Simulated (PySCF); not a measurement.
## Frontier orbitals and the lowest excitations

Species: (HZn-mu-SMe)2, C2H8S2Zn2 (singlet state).
Geometry (PBE0-D3(BJ)/def2-SVP, Å), atoms numbered from 1 in this order:
```xyz
14
C2H8S2Zn2 angstrom
Zn     1.426    0.579   -0.137
H      2.375    0.870   -1.334
S      0.919   -1.325    1.185
C      1.158   -2.802    0.148
Zn    -1.259   -0.484    0.756
H     -2.626   -1.092    0.333
S     -0.356    1.698    0.943
C     -1.195    2.787   -0.250
H      0.817   -2.644   -0.883
H      0.597   -3.637    0.589
H      2.227   -3.055    0.140
H     -0.582    3.686   -0.395
H     -1.352    2.295   -1.218
H     -2.167    3.080    0.168
```

The calculation used PySCF, TDDFT B3LYP/def2-SVPD, vertical, gas phase, core orbitals frozen in the response.

Kohn–Sham orbitals with the atoms that hold most of them (Löwdin shares over 4%, at most four atoms; ? is withheld):

| orbital | ε (eV) | atoms |
| --- | --- | --- |
| LUMO+2 | -0.31 | Zn5 18%, Zn1 17%, S7 16%, S3 15% |
| LUMO+1 | -0.43 | Zn1 17%, Zn5 17%, S7 16%, S3 16% |
| LUMO | -1.47 | Zn5 24%, Zn1 24%, S7 15%, S3 15% |
| HOMO | -6.94 | ? |
| HOMO-1 | -7.19 | ? |
| HOMO-2 | -7.44 | S7 34%, S3 31%, Zn1 8%, Zn5 8% |
| HOMO-3 | -7.71 | S7 19%, S3 19%, H6 15%, H2 14% |

Question: Give the leading atoms of the HOMO.

Answer: S3 (bonded to C and 2 Zn) 36%; S7 (bonded to C and 2 Zn) 36%; C4 (bonded to S and 3 H) 6%; C8 (bonded to S and 3 H) 6%. By element: sulfur 72%, carbon 12%.

Question: Which atoms hold the HOMO-1, and with what shares?

Answer: S3 (bonded to C and 2 Zn) 19%; H2 (bonded to Zn) 16%; H6 (bonded to Zn) 16%; S7 (bonded to C and 2 Zn) 15%. By element: sulfur 34%, hydrogen 32% or more.

Question: The HOMO–LUMO gap is 5.47 eV. Where does the response calculation put the lowest singlet, and from which orbitals?

Answer: S1 is at 4.60 eV (f = 0.0093), 0.87 eV below the gap, made of HOMO→LUMO (98%). 

Question: Give energy, strength and leading configuration of S1, S2, S3 and S5, and follow the Löwdin shares of the leading atoms from the occupied to the empty orbital.

Answer: 
- S1 (4.60 eV, f 0.0093), HOMO→LUMO (98%): S3 36% → 15%, S7 36% → 15%, Zn5 at most 7% → 24%, Zn1 at most 7% → 24%; the Löwdin share of zinc is at most 13% in HOMO and 48% in LUMO
- S2 (4.78 eV, f 0.0005), HOMO-1→LUMO (99%): S3 19% → 15%, H2 16% → at most 15%, Zn5 at most 16% → 24%, Zn1 at most 16% → 24%; the Löwdin share of zinc is at most 31% in HOMO-1 and 48% in LUMO
- S3 (4.94 eV, f 0.0000), HOMO-2→LUMO (99%): S7 34% → 15%, S3 31% → 15%, Zn5 8% → 24%, Zn1 8% → 24%; the Löwdin share of zinc is 15% in HOMO-2 and 48% in LUMO
- S5 (5.66 eV, f 0.062), HOMO→LUMO+1 (97%): S3 36% → 16%, S7 36% → 16%, Zn1 at most 7% → 17%, Zn5 at most 7% → 17%; the Löwdin share of zinc is at most 13% in HOMO and 34% in LUMO+1

Cost: the TDDFT B3LYP/def2-SVPD run behind this (14 atoms in its input) took 4.4 min on one thread of Arm Neoverse V2, with a peak memory of 1.2 GiB. The host was shared, so the time is rough.
